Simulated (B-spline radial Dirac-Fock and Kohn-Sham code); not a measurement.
# Es⁸¹⁺: scattering cross sections and density moments

System: einsteinium as Es⁸¹⁺, [Ne] 3s2 3p6.

Method: configuration-average Dirac-Fock orbitals. Computed with a radial finite-basis atomic code.

- Sum of ⟨r⟩: 1.420 bohr
- Sum of ⟨r²⟩: 0.1723 bohr²
- Sum of ⟨1/r⟩: 625.51 per bohr
- Langevin diamagnetic susceptibility: -0.136 × 10⁻⁶ cm³/mol
- Lamb shielding (α²/3)Σ⟨1/r⟩: 11100 ppm

Coherent scattering is the Thomson cross section weighted by f₀², without anomalous dispersion; incoherent scattering is Klein-Nishina weighted by S. The Lamb formula is the non-relativistic shielding expression. Electron correlation is left out. A dash stands where the photon energy is too low for the impulse approximation behind that column.

```tsv
hν (keV)	coherent (b)	incoherent (b)	incoherent per electron (b)
1	215.4	–	–
2	215.1	–	–
5	213.1	–	–
20	181.8	–	–
50	101.0	–	–
100	46.82	4.618	0.257
500	3.765	4.597	0.255
1000	1.058	3.600	0.200
```

Incoherent scattering overtakes coherent scattering between 100 and 500 keV.
